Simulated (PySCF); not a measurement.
# Correlation energy of N+ (nitrogen, charge +1)

[He] 2s1 2p2 3s1, high-spin 5P determinant (an excited configuration). Computed with PySCF 2.14 in x2c-QZVPPall with one added diffuse shell each of s, p, d, f type (8s5p4d3f1g, 73 functions), with scalar relativity by spin-free X2C-1e. Frozen: nothing; 6 electrons correlated.

```json
{"level": "CCSD", "correlation energy (mhartree)": "-46.43"}
{"level": "(T)", "correlation energy (mhartree)": "-0.23"}
{"level": "CCSD(T)", "correlation energy (mhartree)": "-46.66"}
```

Diagnostics: T1 = 0.0044, D1 = 0.0144, largest double amplitude 0.037.

The outer electron is Rydberg-like, and this basis confines it to a smaller radius and binds it less than a complete one would.

Cost of the coupled-cluster step: roughly 5 core-seconds, for 6 correlated electrons.

This basis was not built for core-valence correlation, so the inner-shell part is incomplete.
